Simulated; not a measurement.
Spin polarisation of the 5f2 shell in Pa. Start: [Rn] 5f(up 1, down 1) 6d(up 0.5, down 0.5) 7s2; electrons of 5f are moved from spin down to spin up, other shells keep equal spins. Method: non-relativistic Kohn-Sham, BLYP, spin-polarised, spherical densities, point nucleus; computed with a radial shooting solver on a logarithmic mesh with Libxc functionals.

moment (Bohr magnetons)  E - E(0) (eV)  e(5f up) (eV)  e(5f down) (eV)  7s down minus up (eV)
0                                0.000         -8.193           -8.193                  0.000
0.5                             -0.035         -8.329           -8.050                  0.017
1                               -0.140         -8.459           -7.901                  0.034
1.5                             -0.314         -8.582           -7.746                  0.051
2                               -0.558         -8.699           -7.585                  0.068

At moment 2 the spin-polarisation energy is -0.558 eV and the 5f exchange splitting 1.114 eV, that is 0.557 eV per Bohr magneton; E = -I m^2/4 would give I = 0.558 eV.

Timing: 5 timed runs behind this needed 0.36 to 0.38 s of wall time each (median 0.37 s), on one thread (processor not recorded).
